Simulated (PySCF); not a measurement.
Several molecules and their computed UV-vis stick spectra, shuffled. Computed, not measured: TDDFT CAM-B3LYP/def2-SVPD, vertical, gas phase, core orbitals frozen in the response (PySCF 2.14.0, density-fitted response routines). Geometries: GFN2-xTB; one conformer of each isolated species. Triplets are in the Tamm–Dancoff approximation. Ions are computed without counter-ions or solvent.

A. `C=C[Si@@](C)(F)S[SiH3]`
B. `COCC[PH2+]C`
C. `C/C(CS)=N\[SiH3]`
D. `CSC[PH2]=S`
E. `F/C=C\[SiH2]CS[SiH3]`

Lowest singlet levels (six at most, fewer where fewer were computed) with oscillator strengths:

1. 5.61 eV (f 0.005); 5.92 eV (f 0.008); 6.50 eV (f 0.001); 6.84 eV (f 0.112); 7.06 eV (f 0.021); 7.10 eV (f 0.344); T1 4.29 eV
2. 5.43 eV (f 0.008); 5.65 eV (f 0.016); 5.77 eV (f 0.026); 5.83 eV (f 0.007); 5.95 eV (f 0.006); 6.00 eV (f 0.034); T1 4.94 eV
3. 4.26 eV (f 0.004); 5.35 eV (f 0.008); 5.94 eV (f 0.007); 6.27 eV (f 0.065); 6.59 eV (f 0.011); 7.14 eV (f 0.373); T1 3.75 eV
4. 6.06 eV (f 0.002); 6.31 eV (f 0.018); 6.66 eV (f 0.008); 6.84 eV (f 0.012); 7.03 eV (f 0.179); 7.11 eV (f 0.101); T1 4.28 eV
5. 7.58 eV (f 0.007); 8.15 eV (f 0.004); 8.26 eV (f 0.018); 8.77 eV (f 0.018); 9.06 eV (f 0.024); 9.20 eV (f 0.013); T1 7.40 eV

Task: Match each spectrum to its molecule.

Result: 1 = E, 2 = D, 3 = C, 4 = A, 5 = B.
- A: S1 at 6.06 eV, HOMO→LUMO (86%); Löwdin shares by element: HOMO sulfur 71%, silicon 16%; LUMO carbon 61% or more, silicon 10% or more, hydrogen 5% or more (atoms not listed hold the other 25%); HOMO -8.72 and LUMO 0.30 eV.
- B: S1 at 7.58 eV, HOMO→LUMO (84%); Löwdin shares by element: HOMO oxygen 55%, carbon 21% or more, hydrogen 5% or more (atoms not listed hold the other 19%); LUMO carbon 22% or more, phosphorus 20%, hydrogen 15% or more (atoms not listed hold the other 43%); HOMO -13.85 and LUMO -3.08 eV.
- C: S1 at 4.26 eV, HOMO→LUMO (76%), HOMO-1→LUMO (15%); Löwdin shares by element: HOMO nitrogen 35%, sulfur 27%, carbon 17% or more (atoms not listed hold the other 21%); LUMO carbon 35% or more, nitrogen 24%, sulfur 19% (atoms not listed hold the other 22%); HOMO -8.12 and LUMO 0.32 eV.
- D: S1 at 5.43 eV, HOMO→LUMO+1 (36%), HOMO-2→LUMO+1 (32%), HOMO→LUMO+2 (9%); Löwdin shares by element: HOMO sulfur 75%, phosphorus 12%, carbon 6% or more; LUMO sulfur 48%, hydrogen 14% or more, phosphorus 12% (atoms not listed hold the other 26%); HOMO -7.93 and LUMO 0.78 eV.
- E: S1 at 5.61 eV, HOMO→LUMO+1 (66%), HOMO→LUMO+3 (13%); Löwdin shares by element: HOMO sulfur 71%, carbon 10% or more, silicon 9% or more; LUMO carbon 60% or more, silicon 13% or more, fluorine 7% (atoms not listed hold the other 20%); HOMO -8.19 and LUMO 0.65 eV.

Time and hardware: 5 timed runs behind this (TDDFT CAM-B3LYP/def2-SVPD; inputs of 12 to 18 atoms) took 28 s to 1.9 min of wall time each (median 86 s), on one thread of Arm Neoverse N1 or Intel Xeon 6975P-C (where recorded). Some hosts were shared, so the times are rough.
